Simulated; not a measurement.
Isolated molecules relaxed with PBE0-D4/def2-TZVP; ΔE leaves out vibrations. CBS: MP2 limit from def2 TZ/QZ plus the TZ coupled-cluster correction, frozen cores. This one scheme is used for every species. DFT in def2-TZVPP. B3LYP here is the variant with VWN-RPA as its local correlation; programs differ in this. One conformer a species, not always the lowest.

`[CH3][Al]([F])[SH]` + CH₃OH → `C[O][Al]([CH3])[F]` + H₂S  (ligand exchange at the Al–S bond)

CCSD(T)/CBS gives -21.8 kJ/mol.

Q: Another level gave -21.4 kJ/mol. Which?
A. r2SCAN-D4/def2-TZVPP
B. CAM-B3LYP-D4/def2-TZVPP
C. revPBE/def2-TZVPP
D. B3LYP/def2-TZVPP

A: A. r2SCAN-D4 -21.4, B3LYP -28.0, revPBE -13.5, CAM-B3LYP-D4 -32.2 kJ/mol.

Largest T1 diagnostic among the species: 0.012.

Leaving LDA and LC-ωPBE aside and taking each functional with its dispersion term where it has one, the values, not all of them listed here, spread over 17.5 kJ/mol, from CAM-B3LYP-D4 to HSE06-D4. LDA lies −5.0 kJ/mol from PBE without D4. In def2-TZVPP, CCSD(T) changes the Hartree–Fock value by +3.4 kJ/mol (the triples alone add +1.7 kJ/mol) and MP2 changes it by +4.2 kJ/mol.

CCSD(T)/CBS has its own doubt, a few kJ/mol and more with outer-core shells, so smaller differences from it don't rank the levels.

Wall times of runs on species here (3 to 11 atoms): PBE0-D4/def2-TZVPP single point (4 runs), 0.25 to 2.3 s each; PBE0-D4/def2-TZVP vibrational analysis (4 runs), 2.9 s to 1.7 min each. They ran on 2 to 4 threads of Arm Neoverse V2 (where recorded). Some hosts were shared with other jobs. The program was a development build.
